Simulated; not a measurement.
InCl2(OiPr) (C3H7Cl2InO). Total charge 0; triplet. Geometry PBE0-D4/def2-SVP, that of the neutral singlet; atoms count from 1.

```xyz
14

In    1.7992    1.1185    1.4197
Cl    2.0270    3.1163    0.2314
Cl    3.3406    0.6196    3.0823
O     0.3038   -0.1358    1.0856
C    -0.5621   -0.0054   -0.0283
C    -1.6148   -1.0899    0.1127
C     0.2039   -0.1077   -1.3373
H    -1.0719    0.9796   -0.0010
H    -1.1412   -2.0832    0.0787
H    -2.3589   -1.0256   -0.6957
H    -2.1337   -0.9920    1.0767
H     0.9335    0.7153   -1.4316
H     0.7436   -1.0668   -1.3874
H    -0.4691   -0.0429   -2.2059
```

In the def2 sets In takes a core potential; there is no spin–orbit coupling. At PBE0-D4/def2-TZVP a singlet of charge 0 lies 4.05 eV below the triplet at the same geometry.

Problem. Estimate the Mulliken populations from the PBE0/def2-TZVP orbitals of the program.

Solution. 
| atom | charge (e) | spin (α − β) |
| --- | --- | --- |
| In1 | 0.49 | 0.70 |
| Cl2 | -0.40 | 0.15 |
| Cl3 | -0.38 | 0.17 |
| O4 | -0.06 | 0.82 |
| C5 | 0.04 | -0.02 |
| C6 | -0.34 | -0.01 |
| C7 | -0.40 | 0.07 |
| H8 | 0.16 | 0.09 |
| H9 | 0.14 | 0.00 |
| H10 | 0.13 | 0.01 |
| H11 | 0.15 | 0.00 |
| H12 | 0.18 | 0.00 |
| H13 | 0.15 | 0.01 |
| H14 | 0.15 | 0.02 |
Mulliken values depend strongly on the basis.

Problem. Where does the spin sit?

Solution. Summed by element: In 0.70, Cl 0.32, O 0.82, C 0.04, H 0.12, of 2 unpaired in all. Largest on single atoms: O4 0.82, In1 0.70, Cl3 0.17.

Problem. And the Mayer bond orders between heavy atoms (over 0.3)?

Solution. In1–Cl2 0.88 (2.34 Å); In1–Cl3 0.91 (2.32 Å); In1–O4 0.36 (1.98 Å); O4–C5 1.02 (1.42 Å); C5–C6 1.01 (1.52 Å); C5–C7 0.96 (1.52 Å).
